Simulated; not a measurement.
Reactions of C$_{2}$H$_{8}$N$_{2}$Si, SMILES `CN=CN[SiH3]`.

Program: an electronic-structure code. Geometries: PBE0-D4/def2-TZVP. ΔE: electronic, gas phase. CCSD(T)/CBS is the MP2 limit (def2-TZVPP, def2-QZVPP) plus CCSD(T) − MP2 in def2-TZVPP, frozen cores. This one scheme is used for every species, atoms too. Double bonds are as drawn, so ΔE can hold a change between cis and trans. DFT in def2-TZVPP. No spin–orbit coupling; open shells (•) take unrestricted orbitals. Spin–orbit coupling would lower the free atoms: a little for C, Si. Elements past krypton have def2 core potentials. Bonds to Br, In, Zn are less sure, by a few kJ/mol each and by 10 to 20 or more in all where they break to atoms, as the def2 sets lack core-valence functions. Scalar relativity is left out up to krypton. One conformer a species, not always the lowest.

```csv
reaction,ωB97X-V (kJ/mol),B2PLYP (kJ/mol),PBE-D4 (kJ/mol),CCSD(T)/CBS(def2) (kJ/mol)
`C/N=C/N[SiH3]` → `C/N=C\N` + `[SiH2]`,308,295,295,299
`C/N=C/N[SiH3]` → `NC(N)=C[SiH3]`,38,41,28,36
`C/N=C/N[SiH3]` + HCl → `C/N=C/Cl` + `N[SiH3]`,49,46,48,48
`C/N=C/N[SiH3]` → `C=N[SiH2]NC`,-12,-15,-1,-20
`C/N=C/N[SiH3]` → 2 C• + 8 H• + 2 N• + Si•,4784,4717,4860,4750
`C/N=C/N[SiH3]` → `NC/N=C/[SiH3]`,131,133,131,126
`C/N=C/N[SiH3]` → `C1NC[SiH2]N1`,-2,17,10,1
`C/N=C/N[SiH3]` + HBr → `C/N=C\Br` + `N[SiH3]`,39,29,27,31
`C/N=C/N[SiH3]` + `[OH][In]([SH])[O][SiH3]` → `[SiH3][O][In]([SH])[O][SiH3]` + `C/N=C\N`,-38,-37,-27,-38
`C/N=C/N[SiH3]` + `O[CH2][ZnH]` → `[SiH3]O[CH2][ZnH]` + `C/N=C\N`,-34,-35,-26,-33
```

Largest T1 diagnostic: 0.016, for `[OH][In]([SH])[O][SiH3]`.

Wall times of runs on species here (2 to 13 atoms): PBE-D4/def2-TZVPP single point (16 runs), 0.25 to 8.5 s each on 2 to 4 threads, plus one NVIDIA H100 GPU for one of the runs; PBE0-D4/def2-TZVP vibrational analysis (10 runs), 0.9 s to 3.6 min each on 2 to 4 threads. They ran on various AMD EPYC, Arm Neoverse and Intel Xeon processors (where recorded). Some hosts and some GPUs were shared, and the program was a development build.
